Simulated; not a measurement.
Start from `C[BH][Zn][OH]` and change one atom or group to get `C[BH][ZnH]`.

PBE0-D4/def2-TZVP geometries, multiplicity 1. Each molecule was computed in one conformer, which needn't be the lowest.

Scalar relativity is left out up to krypton.

| property | `C[BH][Zn][OH]` |
| --- | --- |
| HOMO energy (PBE0/def2-TZVPP) / eV | -7.31 |
| HOMO energy (PBE/def2-TZVPP) / eV | -6.18 |
| HOMO energy (ωB97M-V/def2-TZVPP) / eV | -9.49 |
| HOMO–LUMO gap (ωB97M-V/def2-TZVPP) / eV | 9.39 |
| HOMO–LUMO gap (B3LYP/def2-TZVPP) / eV | 4.96 |
| ideal-gas entropy at 298 K and 1 bar (rigid rotor, harmonic PBE0-D4/def2-TZVP) / J/(mol·K) | 345 |

Problem. What does the change do to each property? (Best estimate.)

Solution. The program gave:
```tsv
property	`C[BH][ZnH]`	shift
HOMO energy (PBE0/def2-TZVPP) / eV	-6.66	0.65
HOMO energy (PBE/def2-TZVPP) / eV	-5.60	0.58
HOMO energy (ωB97M-V/def2-TZVPP) / eV	-8.79	0.70
HOMO–LUMO gap (ωB97M-V/def2-TZVPP) / eV	8.62	-0.77
HOMO–LUMO gap (B3LYP/def2-TZVPP) / eV	4.31	-0.65
ideal-gas entropy at 298 K and 1 bar (rigid rotor, harmonic PBE0-D4/def2-TZVP) / J/(mol·K)	304	-41
```

The zero-point energy changes by -18.1 kJ/mol with -3 modes.

B3LYP here is the variant with VWN-RPA as its local correlation; programs differ in this.

Wall times of runs on species here (8 to 9 atoms): PBE0-D4/def2-TZVPP single point (2 runs), 1.6 to 3.1 s each; PBE0-D4/def2-TZVP vibrational analysis (2 runs), 66 s to 1.7 min each. They ran on 2 to 4 threads of Arm Neoverse V1 or Intel Xeon Platinum 8488C. The hosts were shared, and the program was a development build.
